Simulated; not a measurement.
Calculated with an electronic-structure code (gas phase, PBE0-D4/def2-TZVP geometries, no zero-point term in ΔE). CCSD(T)/CBS is the MP2 limit (def2-TZVPP, def2-QZVPP) plus CCSD(T) − MP2 in def2-TZVPP, frozen cores. This one scheme is used for every species. Functionals use def2-TZVPP. B3LYP here is the variant with VWN-RPA as its local correlation; programs differ in this. One conformer a species, not always the lowest.

`B[SiH](C)CF` + H₂O → `C[SiH](O)CF` + BH₃  (formal hydrolysis of the Si–B bond)

```tsv
level	ΔE (kJ/mol)	difference from CCSD(T)/CBS
B3LYP-D4	-118.4	-3.2
B2PLYP	-123.7	-8.5
PBE-QIDH	-115.7	-0.5
LC-ωPBE	-112.7	2.5
HF/def2-SVP	-126.2	-11.0
MP2/def2-SVP	-116.4	-1.2
CCSD(T)/def2-SVP	-107.5	7.7
HF/def2-TZVPP	-139.7	-24.5
SCS-MP2/def2-TZVPP	-127.2	-12.0
CCSD/def2-TZVPP	-119.1	-3.9
CCSD(T)/CBS	-115.2	0
```

Largest T1 diagnostic among the species: 0.011.

From PBE to PBE0 (25 % exact exchange), in def2-TZVPP and without D4, ΔE moves by −6.6 kJ/mol. In def2-TZVPP, CCSD(T) changes the Hartree–Fock value by +22.9 kJ/mol (the triples alone add +2.3 kJ/mol) and MP2 changes it by +15.2 kJ/mol.

CCSD(T)/CBS has its own doubt, a few kJ/mol and more with outer-core shells, so smaller differences from it don't rank the levels.

Wall-clock times of runs on species here (3 to 13 atoms): PBE0-D4/def2-TZVPP single point (4 runs), 0.2 to 3.6 s each; PBE0-D4/def2-TZVP vibrational analysis (4 runs), 0.8 s to 3.7 min each. They ran on 2 to 4 threads of Arm Neoverse V1 or Intel Xeon Platinum 8259CL (where recorded). Some hosts were shared with other jobs. The program was a development build.
